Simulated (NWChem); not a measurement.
|  | SMILES | formula | geometry optimised at |
|---|---|---|---|
| A | [CH3][SnH]([Cl])[Cl] | CH4Cl2Sn | PBE0/def2-SVP |
| B | C=C(C)Br | C3H5Br | PBE0/def2-SVP |
| C | [CH3][GeH]([Cl])[Cl] | CH4Cl2Ge | PBE0/def2-SVP |
| D | C[SiH](Cl)Cl | CH4Cl2Si | PBE0/def2-SVP |

**Question.** Rank by static isotropic polarisability, lowest first, as NWChem gives it at PBE0/def2-SVPD; def2 core potentials past Kr.

**Answer.** B (60.4 bohr³), D (65.5 bohr³), C (70.4 bohr³), A (80.5 bohr³)
